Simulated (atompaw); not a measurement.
## Building the PAW (atompaw) potential for Co (LDA (PW92), scalar-relativistic).

The input file (atompaw 4.2.0.5):

```
Co 27
LDA-PW scalarrelativistic loggrid 1500 logderivrange -9 5 351
4 4 3 0 0 0
4 1 0
3 2 7
0 0 0
c
c
v
v
c
v
v
v
2
1.65 1.40 1.35 1.60
n
n
y
2.5
n
custom polynom vanderbiltortho sinc
3 -0.5 troulliermartins
1.35
1.45
0.85
1.55
1.65
1.65
PWSCFOUT
UPFDX 0.0125d0 UPFXMIN -7.d0 UPFZMESH 27.d0
END
```

Command:

```bash
atompaw < Co.input > Co.log
```

Output (summary file):

```
Completed calculations for Co (AE)

 Exchange-correlation type: LDA, Perdew-Wang correlation

 Radial integration grid is logarithmic
 r0 =   3.0804019E-04 h =   8.3170852E-03   n =      1500 rmax =   8.0000000E+01

 Scalar relativistic calculation

 AEatom converged in  45 iterations
   nz     =  27.00
   delta  =       1.205350868053E-17

 All Electron Orbital energies:
  n  l      occupancy      energy
  1  0      2.0000000E+00 -5.5687926E+02
  2  0      2.0000000E+00 -6.5934394E+01
  3  0      2.0000000E+00 -7.4875116E+00
  4  0      2.0000000E+00 -4.1700828E-01
  2  1      6.0000000E+00 -5.6553003E+01
  3  1      6.0000000E+00 -4.8153025E+00
  4  1      0.0000000E+00 -1.0189657E-01
  3  2      7.0000000E+00 -6.2188665E-01

 Total energy
   Total                    :    -2781.55527062132296

 ---
 Completed calculations for Co (SC)

 Exchange-correlation type: LDA, Perdew-Wang correlation

 Radial integration grid is logarithmic
 r0 =   3.0804019E-04 h =   8.3170852E-03   n =      1500 rmax =   8.0000000E+01

 Scalar relativistic calculation

 SCatom converged in   1 iterations
   nz     =  27.00
   delta  =       2.542118887863E-17

 Valence Electron Orbital energies:
  n  l      occupancy      energy
   3  0      2.0000000E+00 -7.4875116E+00
   4  0      2.0000000E+00 -4.1700828E-01
   3  1      6.0000000E+00 -4.8153025E+00
   4  1      0.0000000E+00 -1.0189657E-01
   3  2      7.0000000E+00 -6.2188665E-01

 Total energy
   Total                    :    -2781.55527061744624
   Valence                  :     -371.31403519807685

 PAW parameters:
       lmax =            2
         rc =    1.6587811399915384
        irc =         1034
   rc_shape =    1.4045370778305550
    rc_vloc =    1.3585690904440262
    rc_core =    1.6044940235476037
   Vloc: Norm-conserving Troullier-Martins with l= 3;e=  -5.0000E-01
   Projector type: polynomial pseudization + Vanderbilt ortho.
   Sinc^2 compensation charge shape zeroed at   1.4045E+00

 Number of basis functions     6
 No.   n  nodes  l      Energy         Cp coeff         Occ
  1    3    2    0   -0.7487512E+01  0.9716309E+00  0.2000000E+01
  2    4    3    0   -0.4170083E+00  0.1762919E+02  0.2000000E+01
  3    3    1    1   -0.4815302E+01  0.2419448E+01  0.6000000E+01
  4    4    2    1   -0.1018966E+00  0.5494157E+02  0.0000000E+00
  5    3    0    2   -0.6218867E+00  0.5567888E+00  0.7000000E+01
  6  999    1    2    0.2500000E+01 -0.3317341E+01  0.0000000E+00

 Eigenvalues of overlap operator (in the basis of projectors):
    1        7.02962596E-01
    2        8.68800138E-01
    3        3.74107121E+00
    4        1.18569937E+02
    5        1.11446103E+03
    6        2.11173174E+05

 Orbital leakage outside PAW augmentation regions
   orb  is_core?  %out_of_sphere
   1 0    T          -0.00
   2 0    T           0.00
   3 0    F           0.97
   4 0    F          89.07
   2 1    T           0.00
   3 1    F           2.16
   4 1    F          96.90
   3 2    F          14.82

 Summary of PAW energies
   Total valence energy     :   -371.31403614494303
   Smooth energy            :     42.56507970932332
   One center               :   -413.87911585426633
   Smooth kinetic           :     82.80122122857966
   Vloc energy              :    -40.20498135918442
   Smooth exch-corr         :    -19.89761994634207
   One-center xc            :    -93.89969194617566
```

The run took about 11 s on one core of a shared server CPU.
